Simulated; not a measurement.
Reactions of `Cc1ccc(C)nc1`.

Program: an electronic-structure code. Geometries: PBE0-D4/def2-TZVP. ΔE: electronic, gas phase. CBS: MP2 limit from def2 TZ/QZ plus the TZ coupled-cluster correction, frozen cores. This one scheme is used for every species. One conformer a species, not always the lowest.

Question: Order these by ΔE at CCSD(T)/CBS, lowest first. (Estimate.)
A. `Cc1ccc(C)nc1` + `CC(=N)O` → `C/N=C(\C)O` + `Cc1ccccn1`
B. `Cc1ccc(C)nc1` → `Cc1ccnc(C)c1`
C. `Cc1ccc(C)nc1` + `C#C[SiH](O)F` → `C#C[SiH](F)OC` + `Cc1cccnc1`
D. `Cc1ccc(C)nc1` + `[SiH3]P` → `C[SiH2]P` + `Cc1ccccn1`
E. `Cc1ccc(C)nc1` + `CCCCS` → `CCCCSC` + `Cc1cccnc1`

Answer: D (-0.34 eV), B (-0.03 eV), E (+0.22 eV), A (+0.44 eV), C (+0.75 eV).

Largest T1 diagnostic: 0.013, for `[SiH3]P`.

Wall times of runs on species here: PBE0-D4/def2-TZVP vibrational analysis (9 runs), 87 s to 4.7 min each. They ran on 2 to 4 threads of various AMD EPYC, Arm Neoverse and Intel Xeon processors (where recorded), plus one NVIDIA H100 GPU for 2 of the runs. Some shared hosts and GPUs; development build.
